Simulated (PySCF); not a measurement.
Removal energies of No⁷⁴⁺ from EOM-IP-GCCSD

Reference: closed-shell No⁷⁴⁺, [Ar] 3d10; one electron is removed. Calculated with PySCF 2.14, two-component X2C-1e with screened spin-orbit coupling, an even-tempered Gaussian basis (17 s from 9.9 bohr⁻², ratio 2.6; 15 p from 13 bohr⁻², ratio 2.6; 10 d from 13 bohr⁻², ratio 2.6; 5 f from 13 bohr⁻², ratio 2.8); frozen [Ar]; the 94 highest virtual spinors dropped; of the others 70 kept and the rest restored at second order. No Breit or QED terms. Binding energies in eV.

| level | Koopmans |
| --- | --- |
| 3d3/2 | 10001.7 |
| 3d5/2 | 9687.4 |

Q: How does correlation move these levels?

A: 3d3/2: second order 10001.0, EOM-CCSD 10001.0; 3d5/2: second order 9686.9, EOM-CCSD 9687.0.

For comparison, the ionisation energy of No⁷⁴⁺ is 9680 ± 90 eV (theoretical estimate listed by NIST; NIST Atomic Spectra Database, ionization energies).

Timing: the PySCF run behind this took 4.2 s of wall time on one thread of Arm Neoverse V1. The host was shared, so the time is rough. Work shared with other runs, such as the integrals, isn't counted.
